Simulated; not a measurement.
Task: The mean radii <r> (bohr) of the occupied orbitals of an atom or ion are listed with their occupations. Calculated with a radial shooting solver on a logarithmic mesh with Libxc functionals: scalar-relativistic Kohn-Sham, r2SCAN, spin-unpolarised, spherical densities, finite nucleus; meta-GGA in the generalised Kohn-Sham scheme; Fermi nuclear charge, rms radius of each element as measured or else 0.836 A^(1/3) + 0.57 fm.

| orbital | occ. | <r> |
|---|---|---|
| 1s | 2 | 0.01344 |
| 2s | 2 | 0.05639 |
| 2p | 6 | 0.05269 |
| 3s | 2 | 0.1454 |
| 3p | 6 | 0.1499 |
| 3d | 10 | 0.1365 |
| 4s | 2 | 0.3146 |
| 4p | 6 | 0.3390 |
| 4d | 10 | 0.3518 |
| 4f | 14 | 0.3475 |
| 5s | 2 | 0.6548 |
| 5p | 6 | 0.7363 |
| 5d | 10 | 0.8621 |
| 6s | 2 | 1.440 |
| 6p | 6 | 1.743 |
| 5f | 4 | 1.344 |

Name the element and its charge.

Result: Z = 93, neptunium, charge +3: Np3+ in [Rn] 5f4. The 1s radius gives Z: for a bare nucleus <r> = (2 gamma + 1)/(2Z) with gamma = sqrt(1 - (Z/c)^2), 0.01327 bohr for Z = 93, and screening makes it slightly larger (0.01344 here). The occupations add up to 90, and the charge is Z minus that.

The run behind this took 0.17 s on one thread (processor not recorded).
